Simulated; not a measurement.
Reactions of `C[O][Ge]([NH2])([O]C)[O]C`.

Isolated molecules relaxed with PBE0-D4/def2-TZVP; ΔE leaves out vibrations. CCSD(T)/CBS adds triple-zeta CCSD(T) − MP2 to the extrapolated MP2 energy (def2 sets, frozen cores). This one scheme is used for every species, atoms too. For atomizations the MP2-based limit and the directly extrapolated one differ by several kJ/mol either way, and by 10 to 25 for some Ge, Se and Sn compounds, so smaller differences from it don't rank the levels. Double bonds are as drawn, so ΔE can hold a change between cis and trans. Open shells (•) are unrestricted, without spin–orbit coupling. Spin–orbit coupling would lower the free atoms: a little for C, O; clearly for Ge. Bonds to Ge, Se are less sure, by a few kJ/mol each and by 10 to 20 or more in all where they break to atoms, as the def2 sets lack core-valence functions. Scalar relativity is left out up to krypton. Each species was taken in one conformer, which may not be the lowest.

Q: Order these by ΔE at CCSD(T)/CBS, lowest first. (An estimate is asked.)
A. `C[O][Ge]([NH2])([O]C)[O]C` + `Cl[SiH2]/C=C\[Si](Cl)(Cl)Cl` → `C[O][Ge]([O]C)([O]C)[Si](Cl)(Cl)Cl` + `N/C=C/[SiH2]Cl`
B. `C[O][Ge]([NH2])([O]C)[O]C` + `C[Se][AlH2]` → `C[O][Ge]([O]C)([O]C)[Se]C` + `[NH2][AlH2]`
C. `C[O][Ge]([NH2])([O]C)[O]C` + CH₃NH₂ → `C[NH][Ge]([O]C)([O]C)[O]C` + NH₃
D. `C[O][Ge]([NH2])([O]C)[O]C` + `CNC1(O)C=N1` → `C[NH][Ge]([O]C)([O]C)[O]C` + `NC1(O)C=N1`
E. `C[O][Ge]([NH2])([O]C)[O]C` → 3 C• + Ge• + 11 H• + N• + 3 O•
F. `C[O][Ge]([NH2])([O]C)[O]C` + `C[SeH]` → `C[O][Ge]([O]C)([O]C)[Se]C` + NH₃

A: F (-0.52 eV), B (-0.25 eV), C (-0.02 eV), D (+0.11 eV), A (+0.41 eV), E (+74.31 eV).

Largest T1 diagnostic: 0.012, for `NC1(O)C=N1`.

Wall-clock times of runs on species here (4 to 22 atoms): PBE0-D4/def2-TZVP relaxation (13 runs), 2.4 to 70 s each on 2 to 6 threads, plus one NVIDIA H100 GPU for 5 of the runs; PBE0-D4/def2-TZVP vibrational analysis (6 runs), 7.5 s to 2 min each on 2 threads. They ran on various AMD EPYC and Arm Neoverse processors (where recorded). Some hosts and some GPUs were shared, and the program was a development build.
